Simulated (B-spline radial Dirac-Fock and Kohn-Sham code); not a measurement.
Model: Dirac-Fock ΔSCF + Breit + QED. Program: a radial finite-basis atomic code. Electron correlation is not included.

Q: An atom or ion in its tabulated ground configuration has these computed binding energies (the last is its least bound level). Which is it?

```
level  binding energy (eV)
   L2              26819.6
   L3              21883.7
   M1               8958.8
   N1               3915.7
   N2               3731.4
   N5               3002.6
 N6,7               2673.1
```

A: Bk⁵⁰⁺: Z = 97 with 47 electrons, [Kr] 4d10 4f1.

Q: An atom or ion in its tabulated ground configuration has these computed binding energies (the last is its least bound level). Which is it?

```
level  binding energy (eV)
   2s              19510.2
2p1/2              18867.3
2p3/2              16682.9
   3s               7180.5
3p1/2               6905.4
3p3/2               6372.1
   3d               5907.6
```

A: Pb⁵⁷⁺: Z = 82 with 25 electrons, [Ar] 3d7.

Q: Identify the element and charge state from the binding energies below (tabulated ground configuration; the least bound level is included).

| level | binding energy (eV) |
| --- | --- |
| K | 128934.9 |
| L1 | 25235.4 |
| M1 | 7037.7 |
| N7 | 1142.3 |
| O1 | 1007.4 |
| O2 | 925.0 |
| O4,5 | 713.2 |

A: Cm²⁶⁺: Z = 96 with 70 electrons, [Xe] 4f14 5d2. The hydrogen-like estimate √(E/Ry) = 97.3 for the K level lies 1.3 above Z (screening lowers it, relativity raises it); the outermost level, at 713.2 eV, fixes the charge.
